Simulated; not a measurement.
`O=C=[N][Zr]([F])([F])[N]=C=O`, 9 atoms. The species carries charge 0 and has multiplicity 1. Correlated methods include outer-core shells of Zr, which these sets cover unevenly. Zr takes the def2 core potential. All runs use 4 threads of an Arm Neoverse V1 on a shared host. Correlated methods freeze the cores.

(1) How many basis functions does each run have, and how long does it take? RKS ωB97M-V/def2-TZVPP energy and forces; RKS r2SCAN-D4/def2-TZVPP energy and forces; RKS PBE0-D4/def2-TZVP frequencies; RKS PBE0-D4/def2-TZVP relaxation (12 steps); RHF-CCSD(T)/def2-SVP energy; direct RPA on PBE orbitals/def2-TZVPP energy; RHF-MP2/def2-QZVPP energy; RKS PBE0-D4/def2-SVP energy; RKS ωB97M-V/def2-QZVPP energy; RHF-MP2/def2-TZVPP energy; RKS B3LYP-D4/def2-TZVPP energy and forces; RKS LC-ωPBE/def2-TZVPP energy. (Best estimate.)

Results:

(1) Computed: Other jobs shared the machine, so times are rough.

```
                                level                    job  functions  wall time  peak host memory (GiB)
                 RKS PBE0-D4/def2-SVP                 energy        143      2.1 s                    0.43
               RKS LC-ωPBE/def2-TZVPP                 energy        304      4.6 s                    0.65
                   RHF-MP2/def2-TZVPP                 energy        304      7.5 s                    0.92
             RKS r2SCAN-D4/def2-TZVPP      energy and forces        304        8 s                    0.48
              RKS B3LYP-D4/def2-TZVPP      energy and forces        304      9.5 s                    0.99
direct RPA on PBE orbitals/def2-TZVPP                 energy        304       12 s                    0.94
               RKS ωB97M-V/def2-TZVPP      energy and forces        304       22 s                     1.3
               RKS ωB97M-V/def2-QZVPP                 energy        537       29 s                     2.7
                   RHF-MP2/def2-QZVPP                 energy        537       36 s                     3.5
                 RHF-CCSD(T)/def2-SVP                 energy        143       60 s                     1.4
                RKS PBE0-D4/def2-TZVP  relaxation (12 steps)        288       90 s                    0.95
                RKS PBE0-D4/def2-TZVP            frequencies        288    4.8 min                       1
```

B3LYP here is the variant with VWN-RPA as its local correlation; programs differ in this. LC-ωPBE has ω = 0.4 bohr⁻¹.
